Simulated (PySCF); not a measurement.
**Relaxation of doublet NoH₄⁻**

Level of theory: UPBE0 in PySCF with No Stuttgart RSC 1997 with ECP60, H def2-TZVP; scalar-relativistic core potentials, no spin–orbit coupling; density-fitted integrals. A (50,194) grid was used.

A hand-made see-saw start, of C2v symmetry, held to at least that symmetry:

Coordinates in bohr (charge -1 multiplicity 2):
```
No    0.0000    0.0000   -0.0212
H     0.0000    3.9157    0.3214
H     0.0000   -3.9157    0.3214
H     3.0975    0.0000    2.3988
H    -3.0975    0.0000    2.3988
```

Optimiser trace:
| step | E − E(last) (kJ/mol) | largest gradient (Eh/bohr) |
| --- | --- | --- |
| 0 | 47.02 | 0.02647 |
| 1 | 20.94 | 0.01237 |
| 2 | 7.95 | 0.00513 |
| 3 | 4.49 | 0.00525 |
| 4 | 1.87 | 0.00400 |
| 5 | 0.19 | 0.00142 |
| 6 | 0.03 | 0.00085 |
| 7 | 0.01 | 0.00060 |
| 8 | 0.00 | 0.00008 |
| 9 | 0.00 | 0.00001 |

It ends at C2v with No–H 2.077 Å (×2), No–H 2.104 Å (×2); H–No–H 101.0° (×4), H–No–H 114.2°, H–No–H 138.8°. No frequency check is given, so it may be a saddle point. Other isomers or separated fragments may lie lower.

Final geometry:
```xyz
5
charge -1 multiplicity 2, angstrom
No    0.0000    0.0000   -0.0032
H     0.0000    1.9445   -0.7336
H     0.0000   -1.9445   -0.7336
H     1.7671    0.0000    1.1395
H    -1.7671    0.0000    1.1395
```

Other spin states or occupations of the open shell can lie lower. The pruned grid is coarse for the open f shell: energies are uncertain by about 2 kJ/mol and soft modes are noisy. The basis has no diffuse functions, which an anion would want. With an element this heavy the missing spin–orbit coupling can shift these numbers.

The relaxation took of the order of 8 core-minutes on a shared host.
